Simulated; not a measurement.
The numbers below are computed, except where a source is named.
Ionisation of the seaborgium ion Sg2+, [Rn] 5f14 6d3 7s1, to Sg3+, [Rn] 5f14 6d3, under several functionals. Scalar-relativistic Kohn-Sham, spin-unpolarised, spherical densities, point nucleus; a radial shooting solver on a logarithmic mesh with Libxc functionals.

functional                                      E(Sg2+) (hartree)  Exc (hartree)  IE (eV)  -e(HOMO) (eV)  <r> HOMO (bohr)  IE error (eV)
Wu-Cohen GGA                                          -40530.8775      -612.3166   25.860         20.211            2.055         +0.060
PW91                                                  -40536.0886      -617.4777   25.907         20.209            2.058         +0.107
PBE                                                   -40533.2936      -614.7204   25.831         20.123            2.059         +0.031
RPBE                                                  -40534.4438      -615.8780   25.658         20.013            2.058         -0.142
LDA (Slater exchange, Perdew-Wang correlation)        -40513.7965      -595.5612   26.227         20.468            2.057         +0.427
B86b exchange with PBE correlation                    -40535.5888      -616.9800   25.863         20.149            2.059         +0.063
HCTH/407                                              -40552.0794      -634.2262   25.829         20.329            2.042         +0.029

NIST Atomic Spectra Database: 25.8 eV (semi-empirical). Closest: HCTH/407. The Delta-SCF values span 0.57 eV, the total energies 38.28 hartree. The highest occupied level is 6d. Spin polarisation and multiplet splitting are left out, so open shells lie too high by an amount that depends on their filling. Spin-orbit splitting is averaged out at the scalar-relativistic level.

Beside tabulated values, note that spin-unpolarised runs miss the spin-polarisation part of the exchange energy of open shells, and scalar-relativistic runs lack spin-orbit coupling.

Run times: 14 timed runs behind this took 0.27 to 0.31 s of wall time each (median 0.29 s), on one thread (processor not recorded).
